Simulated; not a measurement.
```yaml
crystal:
  periodic: [false, false, false]
  atoms:
    - {symbol: Ge, position_ang: [0.242658, 1.272199, -1.162884]}
    - {symbol: C, position_ang: [-0.228281, -0.193285, 0.043788]}
    - {symbol: N, position_ang: [-1.275834, -0.913768, 0.136142]}
    - {symbol: Si, position_ang: [-0.061917, -1.393817, 1.371465]}
    - {symbol: H, position_ang: [1.521248, 0.864784, -1.907252]}
    - {symbol: H, position_ang: [0.523008, 2.509364, -0.299322]}
    - {symbol: H, position_ang: [-0.909318, 1.531209, -2.142854]}
    - {symbol: H, position_ang: [-0.353944, -1.042566, 2.774107]}
    - {symbol: H, position_ang: [0.630881, -2.680421, 1.169611]}
basis:
  gaussian: {orbitals: pcseg-2}
hamiltonian: {xc: {name: RPBE}}
```

```sh
$ dft run in.yaml --threads 4 --pin off --events-out ev --progress --plain --max-ram 10444MiB
```

It prints (some lines left out):

```
Functional definition: RPBE
1202 factors; their error is unknown
mean field evaluation 1: about -66991.4771 eV, gradient 6.7e1 eV
mean field evaluation 2: about -66922.6583 eV, gradient 1.6e2 eV
mean field evaluation 4: about -66999.3217 eV, gradient 3.4e1 eV
mean field evaluation 8: about -67001.7652 eV, gradient 7.0e-2 eV
mean field evaluation 16: about -67001.7081 eV, gradient 3.7e-5 eV
mean field -67001.70806538 eV, -2462.2673560137 hartree, gradient 3.7e-5 eV, S^2 0.000000; 0 other end points of the search recorded, 0 dependent functions left out
reference -67001.70812846 eV, -2462.2673583319 hartree; 32, 32 occupied and 175, 175 virtual orbitals, 1202 factors
Total energy: -67001.70812846 eV, -2462.2673583319 hartree
```

It took 2.3 s on 4 threads of a server CPU on a shared host, with 0.28 GiB of host memory at the peak.
